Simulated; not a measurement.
Effect of the nuclear size on neutral oganesson, [Rn] 5f14 6d10 7s2 7p6. All-electron calculation, Dirac Kohn-Sham, relativistic LDA (MacDonald-Vosko exchange, VWN5 correlation), spin-unpolarised, spherical densities, finite nucleus; Fermi nuclear charge, rms radius 6.14 fm. Program: a radial shooting solver on a logarithmic mesh with Libxc functionals. The rms radius is varied about that value; shifts are against it.

| rms radius (fm) | total energy shift (eV) | density at nucleus (e/bohr^3) | 1s1/2 shift (meV) | 2s1/2 shift (meV) | 6s1/2 shift (meV) | 6p1/2 shift (meV) | 7s1/2 shift (meV) | 7p1/2 shift (meV) | 7p3/2 shift (meV) |
|---|---|---|---|---|---|---|---|---|---|
| 5.2885 | -1280 | 6.971e+07 | -436000 | -100000 | -585 | -110 | -102 | -13.1 | 3.92 |
| 5.8223 | -472 | 6.29e+07 | -161000 | -36900 | -215 | -40.6 | -37.5 | -4.84 | 1.45 |
| 6.1352 | 0 | 5.947e+07 | 0.000 | 0.000 | 0.000 | 0.000 | 0.000 | 0.000 | 0.000 |
| 6.6812 | 819 | 5.428e+07 | 279000 | 64000 | 373 | 70.9 | 64.9 | 8.44 | -2.53 |
| 7.6076 | 2200 | 4.722e+07 | 750000 | 171000 | 1000 | 191 | 174 | 22.7 | -6.81 |

Slopes of the eigenvalues against <r^2> in GHz/fm^2, as finite differences over the two radii next to the reference (eigenvalue slopes, not the field-shift constants of lines): 1s1/2 9910000, 2s1/2 2270000, 6s1/2 13300, 6p1/2 2510, 7s1/2 2310, 7p1/2 299, 7p3/2 -89.5.

Run times: 5 timed runs behind this took 0.23 to 0.26 s of wall time each (median 0.24 s), on one thread of Intel Xeon Platinum 8488C. The hosts were shared, so the times are rough.
